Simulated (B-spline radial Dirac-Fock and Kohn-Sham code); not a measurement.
At 5s: cross section and angular parameters

System: neutral astatine, configuration [Xe] 4f14 5d10 6s2 6p5; threshold 195.0 eV (tabulated edge). These are calculated numbers from a radial atomic solver; the model is Dirac-Hartree-Slater photoionisation with a Latter tail; cross sections with all multipoles, angular parameters from the dipole term and its interference with E2.

Input file task.json (cfg lists n, l and occupation; rrms is the nuclear radius in fm):

```json
{"items": [{
  "Z": 85,
  "q": 0,
  "cfg": [[1, 0, 2], [2, 0, 2], [2, 1, 6], [3, 0, 2], [3, 1, 6], [3, 2, 10], [4, 0, 2], [4, 1, 6], [4, 2, 10], [4, 3, 14], [5, 0, 2], [5, 1, 6], [5, 2, 10], [6, 0, 2], [6, 1, 5]],
  "A": 210,
  "rrms": 5.5391,
  "do": "xps",
  "hv": [58.1, 60, 84.6, 89.1, 100, 104.0, 122.0, 150, 164.0, 180.0, 325.0, 368.0, 378.0, 383.0, 400, 561.0, 607.0, 800.0, 985.0, 1000, 1150.0, 1253.6, 1270.0, 1400.0, 2000, 2200.0, 3800.0, 5414.7, 6400.0, 10700.0],
  "edges": {"K": 95730.0, "L1": 17493.0, "L2": 16785.0, "L3": 14214.0, "M1": 4317.0, "M2": 4008.0, "M3": 3426.0, "M4": 2909.0, "M5": 2787.0, "N1": 1042.0, "N2": 886.0, "N3": 740.0, "N4": 533.0, "N5": 507.0, "N6": 210.0, "N7": 210.0, "O1": 195.0, "O2": 148.0, "O3": 115.0}
}]}
```

Run with: `python xray2_run.py task.json out`

For linearly polarised light dσ/dΩ = σ/(4π) [1 + β P₂(cos θ) + (δ + γ cos²θ) sin θ cos φ], with θ from the polarisation vector and φ the angle between the beam and the projection of the electron momentum on the plane normal to the polarisation.

```
hν (eV)  σ (kb)      β       γ
    325    49.6  1.262   0.207
    368    45.4  1.374   0.284
    378    44.5  1.395   0.299
    383    44.0  1.404   0.306
    400       ?      ?       ?
    561    30.6  1.604   0.466
    607    28.0  1.632   0.489
    800    19.8  1.704   0.548
    985    14.8  1.740   0.564
   1000    14.5  1.743   0.564
   1150    11.9  1.764   0.563
 1253.6    10.6  1.776   0.560
   1270    10.4  1.777   0.559
   1400    9.02  1.790   0.552
   2000    5.22  1.825   0.486
   2200    4.49  1.833   0.458
   3800    1.83  1.868   0.234
 5414.7   0.990  1.884   0.054
   6400   0.734  1.890  -0.027
  10700   0.281  1.904  -0.183
```

Q: Give the values at 400 eV.

A: σ = 42.5 kb, β = 1.435, γ = 0.330. For an s subshell δ is negligible.
